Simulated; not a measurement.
Reactions of `C=CCOCF`.

Computed with an electronic-structure code on PBE0-D4/def2-TZVP structures; ΔE is electronic, products minus reactants. CCSD(T)/CBS is the MP2 limit (def2-TZVPP, def2-QZVPP) plus CCSD(T) − MP2 in def2-TZVPP, frozen cores. This one scheme is used for every species. DFT in def2-TZVPP. B3LYP here is the variant with VWN-RPA as its local correlation; programs differ in this. For Ge outer-core shells are correlated without core-valence functions, which leaves a few kJ/mol of doubt a bond. Scalar relativity is left out up to krypton. One conformer a species, not always the lowest.

```
                                                  reaction  PBE-D4 (kJ/mol)  HF/CBS(def2) (kJ/mol)  ωB97M-V (kJ/mol)  B3LYP-D4 (kJ/mol)
  `C=CCOCF` + `[OH][AlH][OH]` → `C=C[O][AlH][OH]` + `COCF`               27                     25                33                 26
             `C=CCOCF` + `[SiH3]S` → `C=CCS[SiH3]` + `OCF`              -35                    -10               -28                -30
         `C=CCOCF` + `OC(F)(F)F` → `C=CCOC(F)(F)F` + `OCF`                4                      7                 3                  3
                     `C=CCOCF` + `CCl` → `FCOCCCl` + `C=C`                4                      3                 1                  3
`C=CCOCF` + `[NH2][GeH2][F]` → `C=C[NH][GeH2][F]` + `COCF`                5                     15                14                  7
`C=CCOCF` + `[CH3][AlH][SH]` → `[CH3][AlH][S]CF` + `C=CCO`               10                     31                17                 16
                   `C=CCOCF` + `BNC` → `BN(C)CF` + `C=CCO`               -3                      4                -3                 -1
```

(1) Give the CCSD(T)/CBS values in the same order. (Estimate.)

Largest T1 diagnostic: 0.013, for `C=C[O][AlH][OH]`.

## Answers

(1) The program gave: 39, -32, 3, 1, 17, 14, -6 kJ/mol.

Wall-clock times of runs on species here (5 to 13 atoms): PBE-D4/def2-TZVPP single point (19 runs), 0.45 to 3.9 s each on 2 to 4 threads, plus one NVIDIA H100 GPU for one of the runs; PBE0-D4/def2-TZVP vibrational analysis (13 runs), 11 s to 3.4 min each on 2 to 4 threads. They ran on various AMD EPYC, Arm Neoverse and Intel Xeon processors (where recorded). Some hosts and some GPUs were shared, so the times are rough. The program was a development build.
